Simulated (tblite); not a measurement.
C₅H₁₁O₃P.
Atom-mapped SMILES: `[O:1]=[P:2]1([CH2:3][OH:4])[CH2:5][CH2:6][O:7][CH2:8][CH2:9]1` (hydrogens: H10, H11 on C3; H12 on O4; H13, H14 on C5; H15, H16 on C6; H17, H18 on C8; H19, H20 on C9)

Computed geometry: GFN2-xTB, gas phase.

List the bond lengths, angles and torsions at this level.

```
          bond  length (bohr)   order
         O1=P2          2.778  double
         P2–C3          3.513  single
         C3–O4          2.642  single
  P2–C5, P2–C9          3.469  single
  C5–C6, C8–C9          2.888  single
  C6–O7, O7–C8          2.658  single
        C3–H10          2.060  single
        C3–H11          2.082  single
        O4–H12          1.831  single
C5–H13, C9–H19          2.066  single
C5–H14, C9–H20          2.063  single
C6–H15, C8–H18          2.081  single
C6–H16, C8–H17          2.067  single
```

Bonds in one row agree within 0.02 bohr and their mean is given. Orders are formal, as drawn. A selection of angles:
```
     angle  degrees
  O1–P2–C3    109.8
  O1–P2–C5    114.0
  O1–P2–C9    115.1
  C3–P2–C5    106.8
  C3–P2–C9    108.5
  C5–P2–C9    102.1
  P2–C3–O4    106.6
 P2–C3–H10    113.5
 P2–C3–H11    108.6
 O4–C3–H10    107.4
 O4–C3–H11    111.7
H10–C3–H11    109.0
 C3–O4–H12    107.4
  P2–C5–C6    111.7
 P2–C5–H13    105.9
 P2–C5–H14    109.0
 C6–C5–H13    110.6
 C6–C5–H14    111.1
H13–C5–H14    108.4
  C5–C6–O7    113.2
 C5–C6–H15    109.9
 C5–C6–H16    110.0
 O7–C6–H15    109.9
 O7–C6–H16    105.2
H15–C6–H16    108.5
  C6–O7–C8    114.1
H17–C8–H18    108.6
 C8–C9–H19    110.4
```

Dihedral angles: O1–P2–C3–O4 50° (synclinal); O1–P2–C5–C6 165° (antiperiplanar); P2–C5–C6–O7 -55° (synclinal); C5–C6–O7–C8 70° (synclinal); C6–O7–C8–C9 -71° (synclinal); O7–C8–C9–P2 56° (synclinal); O1–P2–C9–C8 -165° (antiperiplanar); H12–O4–C3–P2 -46° (synclinal). The mirror-image conformer, all signs reversed, is as good.

Of the pairs four or more bonds apart, O1···H12 is among the closest relative to their van der Waals radii: 2.43 Å, 89 % of the sum of Bondi's values. The 3 C–P bonds span 1.835 Å (P2–C5, drawn single) to 1.859 Å (P2–C3, drawn single), a spread of 0.024 Å. P2 (phosphoryl phosphorus) is distorted tetrahedral (angles from 102.1° to 115.1°). The 6-membered ring P2–C5–C6–O7–C8–C9 has internal angles of 102.1° to 114.1° (sum 665°, against 720° for a flat polygon); it is puckered, 0.23 Å rms from its mean plane, widest ring torsion 71°. O4 (alcohol oxygen) is bent (angle 107.4°).

Point group: C1 (no symmetry element, even within 0.4 Å). Its GFN2-xTB frequencies are all real (lowest 58 cm⁻¹). The numbers are those of one conformer (O1–P2–C3–O4 50°, P2–C3–O4–H -46°, O1–P2–C5–C6 165°, P2–C5–C6–O7 -55°, C5–C6–O7–C8 70°, C6–O7–C8–C9 -71°).
